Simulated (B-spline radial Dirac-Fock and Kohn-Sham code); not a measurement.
**Ac 6p3/2: cross section and angular parameters**

System: the Ac atom, 1s2 2s2 2p6 3s2 3p6 3d10 4s2 4p6 4d10 4f14 5s2 5p6 5d10 6s2 6p6 6d1 7s2; threshold 21.37 eV (orbital energy of the model). The computed values come from an atomic code on a B-spline grid: Dirac-Hartree-Slater photoionisation with a Latter tail; cross sections with all multipoles, angular parameters from the dipole term and its interference with E2.

Input of the calculation (task.json; shells as n, l, electrons):

```json
{"items": [{
  "Z": 89,
  "q": 0,
  "cfg": [[1, 0, 2], [2, 0, 2], [2, 1, 6], [3, 0, 2], [3, 1, 6], [3, 2, 10], [4, 0, 2], [4, 1, 6], [4, 2, 10], [4, 3, 14], [5, 0, 2], [5, 1, 6], [5, 2, 10], [6, 0, 2], [6, 1, 6], [6, 2, 1], [7, 0, 2]],
  "A": 227,
  "rrms": 5.6697,
  "do": "xps",
  "hv": [59.0, 62.6, 67.6, 73.8, 79.6, 169.0, 200, 204.0, 300, 343.0, 600, 645.0, 713.0, 800, 985.0, 1240.0, 1253.6, 1640.0, 1840.0, 1890.0, 2780.0, 2984.4, 3570.0, 7010.0, 7850.0, 8480.0, 9251.7, 11700.0, 12000],
  "edges": {"K": 106755.0, "L1": 19840.0, "L2": 19083.0, "L3": 15871.0, "M1": 5002.0, "M2": 4656.0, "M3": 3909.0, "M4": 3370.0, "M5": 3219.0, "N1": 1269.0, "N2": 1080.0, "N3": 890.0, "N4": 675.0, "N5": 639.0, "N6": 319.0, "N7": 319.0, "O1": 272.0, "O2": 215.0, "O3": 167.0, "O4": 80.0, "O5": 80.0}
}]}
```

Run with: `python xray2_run.py task.json out`

For linearly polarised light dσ/dΩ = σ/(4π) [1 + β P₂(cos θ) + (δ + γ cos²θ) sin θ cos φ], with θ from the polarisation vector and φ the angle between the beam and the projection of the electron momentum on the plane normal to the polarisation.

```csv
hν (eV),σ (kb),β,γ,δ
59,742,1.304,0.273,-0.021
62.6,627,1.174,0.291,-0.024
67.6,509,0.995,0.306,-0.026
73.8,406,0.783,0.310,-0.028
79.6,340,0.602,0.301,-0.028
169,85.6,-0.257,-0.035,0.020
200,68.3,-0.170,-0.065,0.031
204,66.6,-0.155,-0.067,0.032
300,40.9,0.207,-0.011,0.042
343,?,?,?,?
600,16.8,0.871,0.243,0.027
645,15.3,0.929,0.264,0.024
713,13.3,1.005,0.288,0.020
800,11.3,1.087,0.308,0.015
985,8.35,1.220,0.321,0.008
1240,5.90,1.346,0.300,0.001
1253.6,5.80,1.351,0.299,0.001
1640,3.78,1.472,0.230,-0.004
1840,3.13,1.516,0.190,-0.005
1890,2.99,1.526,0.180,-0.005
2780,1.55,1.643,0.036,-0.003
2984.4,1.36,1.660,0.013,-0.002
3570,0.982,1.698,-0.032,0.001
7010,0.257,1.775,0.091,0.016
7850,0.202,1.778,0.172,0.019
8480,0.170,1.779,0.238,0.020
9251.7,0.140,1.778,0.323,0.022
11700,0.0821,1.768,0.608,0.028
12000,0.0774,1.767,0.643,0.029
```

**Question.** Give the values at 343 eV.

**Answer.** σ = 34.6 kb, β = 0.345, γ = 0.034, δ = 0.042.
